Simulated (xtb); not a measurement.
C₄H₇ (SMILES [CH]1CCC1), doublet, geometry from GFN2-xTB, atoms displaced at random by about 0.06 Å a coordinate; GFN2-xTB (xtb 6.7.1).

This input is right and runs as meant.

Input for xtb:
```
$ xtb mol.xyz --gfn 2 --chrg 0 --uhf 1 --opt --json

# file mol.xyz
11

C     -0.02026139     1.11369356     0.09763390
C     -0.02577211    -0.99919706    -0.10029832
C     -1.09915088     0.06543311     0.03265416
C      1.06167822     0.09630714     0.07282944
H      0.03269725     2.09858104     0.05316301
H     -0.07443823    -1.61431334    -0.88661273
H     -0.03883919    -1.69957179     0.75154906
H     -1.72375621     0.03057520     0.92084734
H     -1.73275706     0.14627367    -0.80802240
H      1.69216041     0.01067367     0.91903696
H      1.69939971     0.07779680    -0.86134856
```

It converges to -12.02850 Eh.

Edit:
```diff
-$ xtb mol.xyz --gfn 2 --chrg 0 --uhf 1 --opt --json
+$ xtb mol.xyz --gfn 2 --chrg 0 --uhf 1 --opt --gnf2 --json
```

**Question.** What happens when this is run?

**Answer.** An option is misspelt. The program ignores the option; the run is otherwise unchanged.

Edit:
```diff
-$ xtb mol.xyz --gfn 2 --chrg 0 --uhf 1 --opt --json
+$ xtb mol.xyz --gfn 3 --chrg 0 --uhf 1 --opt --json
```

**Question.** Predict the outcome of the edited job.

**Answer.** --gfn 3 names no method. The program accepts it and gives the same energy as the correct input, -12.02850 Eh, so here the slip does no harm.

Edit:
```diff
-$ xtb mol.xyz --gfn 2 --chrg 0 --uhf 1 --opt --json
+$ xtb mol.xyz --gfn 2 --chrg 0 --uhf 1 --opt --alpb aceone --json
```

**Question.** Predict the outcome of the edited job.

**Answer.** The solvent name is misspelt. The program stops before any SCF cycle: `-1- solv_model_loadInternalParam: solvent: 'aceone' is not parametrized`.
